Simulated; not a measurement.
Reactions of `[NH2][Al]([F])[SH]`.

Computed with an electronic-structure code on PBE0-D4/def2-TZVP structures; ΔE is electronic, products minus reactants. CCSD(T)/CBS adds triple-zeta CCSD(T) − MP2 to the extrapolated MP2 energy (def2 sets, frozen cores). This one scheme is used for every species. Functionals use def2-TZVPP. B3LYP here is the variant with VWN-RPA as its local correlation; programs differ in this. For Ga, Mg outer-core shells are correlated without core-valence functions, which leaves a few kJ/mol of doubt a bond. Scalar relativity is left out up to krypton. Each species was taken in one conformer, which may not be the lowest.

| reaction | CCSD/CBS(def2) (kJ/mol) | B3LYP-D4 (kJ/mol) |
| --- | --- | --- |
| `[NH2][Al]([F])[SH]` + HCl → `[F][Al]([SH])[Cl]` + NH₃ | -68 | -66 |
| `[NH2][Al]([F])[SH]` + `[NH2][Ga]([NH2])[F]` → `[F][Al]([F])[SH]` + `[NH2][Ga]([NH2])[NH2]` | -32 | -22 |
| `[NH2][Al]([F])[SH]` + SiH₄ → `[F][Al]([SiH3])[SH]` + NH₃ | 84 | 82 |
| `[NH2][Al]([F])[SH]` + `C[O][Mg][OH]` → `[NH2][Al]([OH])[SH]` + `C[O][Mg][F]` | -6 | -10 |
| `[NH2][Al]([F])[SH]` + HCl → `[NH2][Al]([F])[Cl]` + H₂S | -52 | -52 |
| `[NH2][Al]([F])[SH]` + `[AlH2][SiH2]P` → `[NH2][Al]([F])[PH2]` + `[AlH2][SiH2]S` | 30 | 30 |
| `[NH2][Al]([F])[SH]` + `CC(O)CF` → `[NH2][Al]([SH])[CH2]F` + `CC(O)F` | 231 | 214 |
| `[NH2][Al]([F])[SH]` + `[SiH3]NP` → `[NH2][Al]([F])[NH][SiH3]` + `PS` | -10 | -11 |

Task: Give the CCSD(T)/CBS values in the same order. (An estimate is asked.)

Result: The calculation gave: -68, -33, 81, -7, -51, 29, 230, -11 kJ/mol.

Largest T1 diagnostic: 0.014, for `[AlH2][SiH2]P`.

Wall-clock times of runs on species here (2 to 12 atoms): PBE0-D4/def2-TZVPP single point (23 runs), 0.2 to 10 s each; PBE0-D4/def2-TZVP vibrational analysis (21 runs), 1.5 s to 3.9 min each. They ran on 2 to 4 threads of various AMD EPYC, Arm Neoverse and Intel Xeon processors (where recorded). Some hosts were shared with other jobs. The program was a development build.
